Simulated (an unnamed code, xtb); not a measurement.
Ranking isomers of C4H4Sn

3 gas-phase structures of C4H4Sn, from a drawn sample of its isomers (lower ones may exist). Each was relaxed with GFN2-xTB:

A. a singlet given by its coordinates
B. `C#[C][SnH2][C]#C`, a singlet
C. a singlet given by its coordinates

C (Å):

```xyz
9

C    -3.1785   -0.0526    0.1390
C    -2.3945    0.8613    0.0214
C     0.6703    1.5554    0.7035
C     0.6148    0.4858    1.4908
Sn   -1.0502    2.5066   -0.3651
H    -3.8591   -0.8527    0.2472
H     1.6528    2.0196    0.5930
H    -0.3150   -0.0350    1.6620
H     1.4819    0.0809    1.9980
```

Close contacts (Å): C1–C2 1.21, C2–Sn5 2.16, C3–C4 1.33, C3–Sn5 2.24, C1–H6 1.06, C3–H7 1.09, C4–H8 1.08, C4–H9 1.08.

A (Å):

```
atom    x (Å)    y (Å)    z (Å)
   C  -2.0582   2.7936  -0.1381
   C  -1.4702   1.8982   0.4085
   C  -0.7720   0.8370   1.0153
   C  -0.0724  -0.0791   0.3251
  Sn   1.0604  -1.7844   1.1710
   H  -2.5820   3.5825  -0.5908
   H  -0.8303   0.7930   2.0973
   H  -0.0752   0.0555  -0.7593
   H   0.5421  -1.3653   2.8644
```

Close contacts (Å): C1–C2 1.20, C2–C3 1.41, C3–C4 1.34, C4–Sn5 2.22, C1–H6 1.05, C3–H7 1.08, C4–H8 1.09, Sn5–H9 1.82.

Problem. Make a reasoned guess at their ranking by r2SCAN-D4/def2-SVP single-point energy.

Solution. Calculated order at r2SCAN-D4/def2-SVP: C (0.0), A (4.8), B (35.9) kcal/mol.

Energies above the lowest of each column, in kcal/mol; the last columns are at PBE0-D4/def2-SVP geometries:

```csv
structure,GFN2-xTB,HF/STO-3G,r2SCAN-D4/def2-SVP,PBE0-D4/def2-SVP,CCSD(T)/def2-SVP + ΔMP2/def2-TZVPP
C,10.0,17.5,0.0,0.0,0.0
A,0.0,37.7,4.8,4.7,11.5
B,58.2,0.0,35.9,36.7,29.7
```

CCSD(T)/def2-SVP + ΔMP2/def2-TZVPP puts C lowest; GFN2-xTB picks A, HF/STO-3G picks B. Some further structures that were screened fall inside this span and aren't listed. The ΔMP2 step shifts differences by up to 4.4 kcal/mol, which makes them less sure. Atoms past krypton carry core potentials in the def2 sets, without spin–orbit terms. ΔMP2 is the change of the MP2 energy from the smaller to the larger basis.

Programs: unnamed code, xtb 6.7.1.

Wall times with 9 atoms in the input: unnamed code (18 runs), 0.71 s to 2.1 min each. They ran on 2 threads of AMD EPYC 7R43 (Zen 3). The hosts were shared with other jobs. The unnamed code was a development build.
